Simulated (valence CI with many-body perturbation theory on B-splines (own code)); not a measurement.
Results of a calculation; reference values are marked as such.
## Hyperfine factors and g values of Mc84+

Level of theory: configuration interaction combined with many-body perturbation theory (CI+MBPT): three valence electrons over a frozen Dirac-Fock core [Ar] 3d10, radial functions for each j: 11 s, 11 p, 9 d, 7 f, 5 g, 2 h, 1 i, with the one-electron correlation potential Σ1, the two-electron term Σ2, the three-electron term Σ3, Breit, model QED; selected CI, second order for the rest (own B-spline code, finite nucleus).

The last digits are not significant, and no measured levels were compared; by estimate large intervals hold to a few tenths of a per cent, small ones and those within an open d or f shell to about a per cent. The start configuration was taken from a lighter ion of the sequence.

A/g_I is the dipole constant over the nuclear g factor μ/I (μ in nuclear magnetons, uniformly magnetised nucleus), B/Q the quadrupole constant per barn. Both hold the static response of the core; the bare values leave it out. Large factors of s and p1/2 electrons are usually good to 5 to 10 %; those of open d and f shells near neutrality can be off by tens of per cent, and small factors of p3/2, d and f electrons come from cancelling terms and can be off by a factor of two or in sign, in half-filled shells by more. B is blank for J = 1/2, where it vanishes, and for nearly pure S terms. Energies count from the lowest level.

Levels are named by their leading jj configuration (3d3/2^4 stands for four electrons in 3d with j = 3/2), which in mixed levels can hold well under half, so a name can repeat and another be missing. Letters in brackets count levels of one name in rising energy.

```csv
Level,E (× 10³ cm⁻¹),g,A/g_I (MHz),A/g_I bare,B/Q (MHz/b),B/Q bare
(4s^2 4p1/2) J=1/2,0.00,0.641,1.23e+07,1.20e+07,,
(4s 4p1/2^2) J=1/2,1757.3,2.011,2.66e+07,2.60e+07,,
(4s^2 4p3/2) J=3/2,9138.6,1.318,340000,326000,842000,825000
(4s 4p1/2 4p3/2) J=3/2 [a],10671,1.603,4490000,4380000,697000,683000
(4s 4p1/2 4p3/2) J=5/2,10807,1.319,7980000,7780000,771000,755000
(4s 4p1/2 4p3/2) J=3/2 [b],10968,1.020,1350000,1310000,368000,360000
(4s 4p1/2 4p3/2) J=1/2,10993,1.307,-1.24e+07,-1.21e+07,,
(4s^2 4d3/2) J=3/2,11727,0.793,144000,145000,168000,166000
(4p1/2^2 4p3/2) J=3/2,12721,1.303,462000,441000,796000,779000
(4s 4p1/2 4d3/2) J=3/2 [a],13127,0.514,-1650000,-1610000,153000,151000
(4s 4p1/2 4d3/2) J=5/2,13263,1.002,7880000,7690000,126000,125000
(4s^2 4d5/2) J=5/2,13289,1.186,92800,92900,147000,144000
(4s 4p1/2 4d3/2) J=1/2,13458,0.425,-1.27e+07,-1.24e+07,,
(4s 4p1/2 4d3/2) J=3/2 [b],13500,1.221,6960000,6790000,103000,102000
(4s 4p1/2 4d5/2) J=5/2 [a],14835,1.346,2060000,2020000,139000,136000
(4s 4p1/2 4d5/2) J=7/2,14948,1.223,5570000,5440000,84100,81400
(4s 4p1/2 4d5/2) J=5/2 [b],15032,1.034,318000,315000,137000,134000
(4s 4p1/2 4d5/2) J=3/2,15052,1.122,-7600000,-7410000,75100,73100
(4p1/2^2 4d3/2) J=3/2,15133,0.780,176000,172000,162000,160000
(4s^2 4f5/2) J=5/2,15849,0.844,27500,33600,50400,44800
(4s^2 4f7/2) J=7/2,16370,1.130,67900,68800,55100,45200
(4p1/2^2 4d5/2) J=5/2,16824,1.183,-18100,-11800,124000,120000
(4s 4p1/2 4f5/2) J=5/2 [a],17370,0.692,-1340000,-1310000,47200,41800
(4s 4p1/2 4f5/2) J=7/2,17490,0.984,5550000,5420000,497,-4030
(4s 4p1/2 4f5/2) J=5/2 [b],17562,1.057,3550000,3470000,70400,65700
(4s 4p1/2 4f5/2) J=3/2,17567,0.650,-7720000,-7530000,8510,5790
(4s 4p1/2 4f7/2) J=7/2 [a],17922,1.219,1060000,1040000,43900,34200
(4s 4p1/2 4f7/2) J=9/2,18042,1.172,4350000,4250000,-14200,-22700
(4s 4p1/2 4f7/2) J=7/2 [b],18079,1.046,258000,257000,85000,75800
(4s 4p1/2 4f7/2) J=5/2,18102,1.067,-5370000,-5240000,14100,7200
(4p1/2^2 4f5/2) J=5/2,19353,0.842,45100,46800,23800,18700
(4s 4p3/2^2) J=5/2,19880,1.445,5620000,5480000,78200,76700
(4p1/2^2 4f7/2) J=7/2,19908,1.130,16200,22300,18300,9000
(4s 4p3/2^2) J=1/2,20126,1.962,2.67e+07,2.61e+07,,
(4s 4p3/2^2) J=3/2,20165,1.187,-4920000,-4810000,-61100,-59900
(4p1/2 4p3/2^2) J=3/2,21781,1.447,-1920000,-1890000,17200,16800
(4p1/2 4p3/2^2) J=5/2,21801,1.179,2880000,2800000,14200,14000
(4p1/2 4p3/2^2) J=1/2,21924,0.650,1.24e+07,1.21e+07,,
(4s 4p3/2 4d3/2) J=3/2 [a],22399,1.256,2420000,2350000,7680,6660
(4s 4p3/2 4d3/2) J=1/2 [a],22404,2.177,1.20e+07,1.17e+07,,
```

The run behind this took 5.2 min on one thread of AMD EPYC 7R43 (Zen 3). The host was shared, so the time is rough.
